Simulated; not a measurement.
Reactions of CH9NSSi2 (`NC([SiH3])S[SiH3]`).

Program: an electronic-structure code. Geometries: PBE0-D4/def2-TZVP. ΔE: electronic, gas phase. CBS: MP2 limit from def2 TZ/QZ plus the TZ coupled-cluster correction, frozen cores. This one scheme is used for every species. DFT in def2-TZVPP. def2 core potentials past Kr. For Ge, Sc, Se, Sn outer-core shells are correlated without core-valence functions, which leaves a few kJ/mol of doubt a bond. Scalar relativity is left out up to krypton. One conformer a species, not always the lowest.

```json
{"reaction": "`NC([SiH3])S[SiH3]` + `[OH][Sc]([F])[F]` → `[F][Sc]([F])[O][SiH3]` + `NCS[SiH3]`", "r2SCAN-D4 (kJ/mol)": "-105", "PBE0-D4 (kJ/mol)": "-98", "CCSD/CBS(def2) (kJ/mol)": "-117", "ωB97M-V (kJ/mol)": "-106", "CCSD(T)/CBS(def2) (kJ/mol)": "-111"}
{"reaction": "`NC([SiH3])S[SiH3]` + `CO[Si](O)(O)O` → `CO[Si](O)(O)O[SiH3]` + `NCS[SiH3]`", "r2SCAN-D4 (kJ/mol)": "-106", "PBE0-D4 (kJ/mol)": "-101", "CCSD/CBS(def2) (kJ/mol)": "-118", "ωB97M-V (kJ/mol)": "-110", "CCSD(T)/CBS(def2) (kJ/mol)": "-111"}
{"reaction": "`NC([SiH3])S[SiH3]` + `O[CH2][SnH2][SH]` → `[SiH3][CH2][SnH2][SH]` + `NC(O)S[SiH3]`", "r2SCAN-D4 (kJ/mol)": "-69", "PBE0-D4 (kJ/mol)": "-67", "CCSD/CBS(def2) (kJ/mol)": "-75", "ωB97M-V (kJ/mol)": "-73", "CCSD(T)/CBS(def2) (kJ/mol)": "-73"}
{"reaction": "`NC([SiH3])S[SiH3]` → `NCS[SiH3]` + `[SiH2]`", "r2SCAN-D4 (kJ/mol)": "258", "PBE0-D4 (kJ/mol)": "249", "CCSD/CBS(def2) (kJ/mol)": "228", "ωB97M-V (kJ/mol)": "231", "CCSD(T)/CBS(def2) (kJ/mol)": "236"}
{"reaction": "`NC([SiH3])S[SiH3]` + `[OH][Ge][Cl]` → `[SiH3][O][Ge][Cl]` + `NCS[SiH3]`", "r2SCAN-D4 (kJ/mol)": "-89", "PBE0-D4 (kJ/mol)": "-85", "CCSD/CBS(def2) (kJ/mol)": "-102", "ωB97M-V (kJ/mol)": "-94", "CCSD(T)/CBS(def2) (kJ/mol)": "-96"}
{"reaction": "`NC([SiH3])S[SiH3]` + `N=C(N)[SeH]` → `N=C(N)[Se][SiH3]` + `NC([SiH3])S`", "r2SCAN-D4 (kJ/mol)": "2", "PBE0-D4 (kJ/mol)": "-1", "CCSD/CBS(def2) (kJ/mol)": "-6", "ωB97M-V (kJ/mol)": "-4", "CCSD(T)/CBS(def2) (kJ/mol)": "-5"}
{"reaction": "`NC([SiH3])S[SiH3]` + `BO` → `BO[SiH3]` + `NCS[SiH3]`", "r2SCAN-D4 (kJ/mol)": "-75", "PBE0-D4 (kJ/mol)": "-69", "CCSD/CBS(def2) (kJ/mol)": "-87", "ωB97M-V (kJ/mol)": "-79", "CCSD(T)/CBS(def2) (kJ/mol)": "-81"}
{"reaction": "`NC([SiH3])S[SiH3]` + `NC(=O)S` → `O=C(S)N[SiH3]` + `NC([SiH3])S`", "r2SCAN-D4 (kJ/mol)": "15", "PBE0-D4 (kJ/mol)": "17", "CCSD/CBS(def2) (kJ/mol)": "2", "ωB97M-V (kJ/mol)": "5", "CCSD(T)/CBS(def2) (kJ/mol)": "4"}
{"reaction": "`NC([SiH3])S[SiH3]` + H–F → `NC(F)[SiH3]` + `[SiH3]S`", "r2SCAN-D4 (kJ/mol)": "9", "PBE0-D4 (kJ/mol)": "17", "CCSD/CBS(def2) (kJ/mol)": "18", "ωB97M-V (kJ/mol)": "7", "CCSD(T)/CBS(def2) (kJ/mol)": "24"}
{"reaction": "`NC([SiH3])S[SiH3]` + H₂ → SiH₄ + `NCS[SiH3]`", "r2SCAN-D4 (kJ/mol)": "-16", "PBE0-D4 (kJ/mol)": "-20", "CCSD/CBS(def2) (kJ/mol)": "-27", "ωB97M-V (kJ/mol)": "-22", "CCSD(T)/CBS(def2) (kJ/mol)": "-20"}
```

Largest T1 diagnostic: 0.017, for `[OH][Sc]([F])[F]`.

Wall times of runs on species here (2 to 15 atoms): PBE0-D4/def2-TZVPP single point (24 runs), 0.05 to 14 s each on 2 to 4 threads, plus one NVIDIA H100 GPU for 2 of the runs; r2SCAN-D4/def2-TZVPP single point (24 runs), 0.2 to 17 s each on 2 to 4 threads, plus one NVIDIA H100 GPU for 2 of the runs; B97M-V/def2-TZVPP single point (16 runs), 0.15 to 13 s each on 2 to 4 threads; PBE0-D4/def2-TZVP relaxation (24 runs), 0.15 s to 3.5 min each on 2 to 4 threads, plus one NVIDIA H100 GPU for 2 of the runs; CCSD(T)/def2-TZVPP single point (24 runs), 0.1 s to 7 min each on 2 to 4 threads, plus one NVIDIA H100 GPU for 2 of the runs; PBE0-D4/def2-TZVP vibrational analysis (16 runs), 0.15 s to 3.2 min each on 2 to 4 threads. They ran on various AMD EPYC, Arm Neoverse and Intel Xeon processors (where recorded). Some hosts and some GPUs were shared, and the program was a development build.
